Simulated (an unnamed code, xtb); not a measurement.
Molecule: CdSe, net charge 0, singlet state. SMILES: [Se]=[Cd]

Atoms: Cd1, Se2. Bonds: Cd1-Se2.

Optimised bond lengths (Å) and angles (degrees) at several levels: GFN-FF with xtb; r2SCAN/def2-TZVP with the unnamed code; wB97X-V/def2-TZVP with the unnamed code.

```csv
coordinate,GFN-FF,r2SCAN/def2-TZVP,wB97X-V/def2-TZVP
Cd1-Se2,2.402,2.347,…
```

Q: Complete the blanks.

A: 
- Cd1-Se2, wB97X-V/def2-TZVP: 2.353
